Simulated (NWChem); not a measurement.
Molecule: GaPH₆O; SMILES of its parts P.[OH][GaH2]

```xyz
9

Ga    -0.4230     0.8022    -0.1517
H     -1.1974     0.9190     1.2154
H     -1.0631     0.9308    -1.5778
O      1.3623     1.1375    -0.1321
H      1.6973     1.3442     0.7454
P      0.0602    -1.7934    -0.2252
H      0.8583    -2.3051     0.8307
H      0.9170    -2.1433    -1.2991
H     -0.8444    -2.8850    -0.3293
```
Atoms are numbered in this order, from 1.

Level: PBE0/def2-SVP (NWChem), optimised geometry, unscaled harmonic frequencies. 

Q: List the harmonic frequencies with IR intensities, and the thermochemistry.

A: 
```tsv
frequency (cm⁻¹)	IR intensity (km/mol)
38	7.1
98	0.3
153	11.0
219	7.9
313	73.4
341	8.6
468	41.1
508	27.1
642	280.4
669	109.6
735	87.6
815	95.4
987	51.8
1114	9.2
1115	7.2
1946	204.2
1978	144.5
2453	35.2
2481	19.5
2495	13.4
3919	48.0
```

The zero-point energy comes out as 33.6 kcal/mol. The thermal correction to the enthalpy at 298.15 K (with zero-point energy) comes out as 38.8 kcal/mol and the heat capacity Cv comes out as 23.6 cal/(mol K). The entropy at 298.15 K and 1 atm (symmetry number 1) is 85.3 cal/(mol K) and the dipole moment is 3.78 D.

Rigid rotor and harmonic oscillator; modes under 100 cm⁻¹ make the entropy uncertain.
